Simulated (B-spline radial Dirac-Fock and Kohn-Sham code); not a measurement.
## Subshell photoionisation cross sections of Rf⁴⁺ against photon energy

System: Rf⁴⁺, configuration [Rn] 5f14 (predicted ground configuration).

Input of the calculation (task.json; shells as n, l, electrons):

```json
{"items": [{
  "Z": 104,
  "q": 4,
  "cfg": [[1, 0, 2], [2, 0, 2], [2, 1, 6], [3, 0, 2], [3, 1, 6], [3, 2, 10], [4, 0, 2], [4, 1, 6], [4, 2, 10], [4, 3, 14], [5, 0, 2], [5, 1, 6], [5, 2, 10], [5, 3, 14], [6, 0, 2], [6, 1, 6]],
  "A": 267,
  "rrms": 5.9532,
  "do": ["binding", "quiet", "photo", "scan"],
  "hv": [37.7, 96.4, 122.0, 161.0, 169.0, 282.0, 300, 1253.6, 5020.0, 6000, 12000, 17479.3, 30000, 40000, 47900.0, 150000]
}]}
```

Launch: `python xray_run.py task.json out`

These are calculated numbers from a radial finite-basis atomic code; the model is the independent-particle Dirac-Slater model, thresholds from Dirac-Fock. Values are in kb; a dash marks an energy below the computed threshold. Values for outer subshells far above threshold carry numerical ripple of a few per cent.

```tsv
hν (eV)	2p1/2	3d3/2	5s	5d3/2	6p1/2
96.4	–	–	–	–	1080
122	–	–	–	–	523
161	–	–	–	–	223
169	–	–	–	–	192
282	–	–	–	253	43.1
300	–	–	–	192	36.4
1253.6	–	–	14.6	59.6	2.23
5020	–	–	1.91	5.42	0.417
6000	–	87.3	1.44	3.61	0.325
12000	–	11.7	0.426	0.602	0.101
17479.3	–	3.57	0.215	0.203	0.0504
30000	–	0.586	0.0744	0.0374	0.0164
40000	3.31	0.216	0.0416	0.0145	0.00864
47900	2.12	0.114	0.0285	0.00786	0.00568
150000	0.104	0.00188	0.00221	0.000144	0.000333
```

At 150000 eV the multipoles beyond E1 give 35.6 % of 2p1/2, 63.4 % of 3d3/2, 14.9 % of 5s, 62.4 % of 5d3/2, 33.3 % of 6p1/2.
